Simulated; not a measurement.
**Two structures, one formula**

Two relaxed structures of CH$_{5}$BOSi, singlet (PBE0-D4/def2-TZVP; forces vanish, vibrations not checked).

A:

```
9
angstrom
B -0.9110 0.9425 1.0402
Si 0.6664 -0.0650 0.3192
C 0.1890 -0.7848 -1.4106
O 0.7007 -0.4359 -2.4411
H -1.9988 0.4507 0.9666
H -0.8175 2.0173 1.5516
H 1.9427 0.6815 0.1950
H 0.8501 -1.2521 1.2090
H -0.6215 -1.5542 -1.4300
```

B:

```
9
angstrom
B -0.7730 0.8373 1.1991
Si 0.7796 -0.2025 0.5360
C 0.4890 -0.3565 -1.3672
O 0.1112 -0.3132 -2.4244
H -1.7646 0.1805 0.9967
H -0.7194 1.9327 0.6964
H 2.1602 0.3431 0.3731
H 0.9577 -1.6737 0.7199
H -0.4015 0.8154 2.3647
```

Program: an electronic-structure code. Basis: def2-TZVPP. Cores are frozen in the correlated methods. B3LYP uses VWN-RPA correlation.

Q: Which structure is lower at CCSD(T), and by how much? (Judge from chemistry; the value comes from the calculation.)

A: Computed: B, by 5.42 kcal/mol (electronic energy, against the other). By their contacts, A is CH₅BOSi ([BH2][SiH2][CH][O]) and B is CH₅BOSi ([BH3][SiH2][C][O]).

Q: Do the other methods give the same order? (Judge from chemistry; the calculation decides.)

A: The calculation gives: Not all: HF gives the other order.

```
   method  E(B) − E(A) (kcal/mol)
   PBE-D4                   -9.81
r2SCAN-D4                   -8.54
  PBE0-D4                   -5.97
 B3LYP-D4                   -4.62
  wB97M-V                   -6.51
       HF                    6.71
      MP2                   -7.84
     CCSD                   -2.78
  CCSD(T)                   -5.42
```

T1 diagnostic: at most 0.018.

Labels in which every atom is bracketed show which atoms are joined, not bond orders.

For scale, one of the runs: CCSD(T)/def2-TZVPP, 205 basis functions, launched by `dft run in.yaml --threads 2 --pin off --events-out ev --progress --plain --max-ram 4352MiB`. The run took 77 s on 2 CPU threads of an Arm Neoverse V2 (shared host), with 2.6 GiB of host memory at its peak.
